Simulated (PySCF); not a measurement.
Static polarisabilities and like-pair C6 coefficients by linear response at B3LYP/def2-SVPD (PySCF, frozen core in the response, non-relativistic, gas phase), PBE0-D3(BJ)/def2-SVP geometries, one conformer each; atomic units unless stated. Spin–orbit coupling is left out although an atom past zinc is present.

```
label                             species     α    C6
    P  `[CH3][Ge@H]1[CH2][C@@H](F)[CH2]1`  78.9  2448
    Q       `C[C@@H]1[GeH2][CH2][C@@H]1F`  79.8  2486
    R         `F[C@H]1C[CH2][GeH2][CH2]1`  77.7  2409
    S                 `O([BH2-][PH3+])CC`  78.5  2320
```

Question: Estimate the unlike-pair coefficients by the rule C6(AB) = 2·C6(AA)·C6(BB) / [C6(AA)·αB/αA + C6(BB)·αA/αB], and compare with the geometric mean.

Answer: 
| pair | combination rule | geometric mean | ratio |
| --- | --- | --- | --- |
| PQ | 2467 | 2467 | 1.000 |
| PR | 2429 | 2429 | 1.000 |
| PS | 2383 | 2383 | 1.000 |
| QR | 2447 | 2447 | 1.000 |
| QS | 2401 | 2401 | 1.000 |
| RS | 2363 | 2364 | 1.000 |

The rule is exact for one-pole polarisabilities and never exceeds the geometric mean; the two meet where both partners have the same effective excitation energy. These unlike-pair values are estimates, not computed integrals.

Time and hardware: 4 timed runs behind this (TDDFT B3LYP/def2-SVPD; inputs of 15 atoms) needed 27 to 88 s of wall time each, on one thread of Intel Xeon Platinum 8259CL (where recorded). Some hosts were shared with other jobs, which can slow a run.
